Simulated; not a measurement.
These are the eigenvalues of the occupied orbitals of an atom or ion with whole-number occupations (eV). Calculated with a radial shooting solver on a logarithmic mesh with Libxc functionals: scalar-relativistic Kohn-Sham, PBE, spin-polarised, spherical densities, finite nucleus; Fermi nuclear charge, rms radius of each element as measured or else 0.836 A^(1/3) + 0.57 fm.

1s up: -187480.3
1s down: -187480.3
2s up: -37987.11
2s down: -37987.11
2p up: -28732.35
2p down: -28732.34
3s up: -10147.85
3s down: -10147.84
3p up: -7675.368
3p down: -7675.361
3d up: -6143.154
3d down: -6143.148
4s up: -2876.116
4s down: -2876.107
4p up: -2075.800
4p down: -2075.789
4d up: -1492.651
4d down: -1492.639
4f up: -947.0542
4f down: -947.0428
5s up: -732.7575
5s down: -732.7447
5p up: -467.4464
5p down: -467.4303
5d up: -256.3561
5d down: -256.3319
6s up: -125.8110
6s down: -125.7853
5f up: -63.1196
5f down: -63.0904
6p up: -56.1270
6p down: -56.0556
7s up: -8.6093
6d up: -6.5372
6d down: -6.1515

Which element is it, and in what charge state? The configuration may be excited. Open shells, if any, are filled with parallel spins first.

Answer. Z = 111, roentgenium, charge 0: Rg in [Rn] 5f14 6d10 7s1. The list shows which subshells hold electrons but not how many an open one holds; the 1s level, -6889.8 hartree, gives Z - s = 117.4 by -(Z - s)^2/2, which with screening and relativity narrows Z to a few neighbours, and the depths of the outer levels then fix element, charge and occupations together.

Cost: the run behind this took 0.49 s of wall time on one thread (processor not recorded).
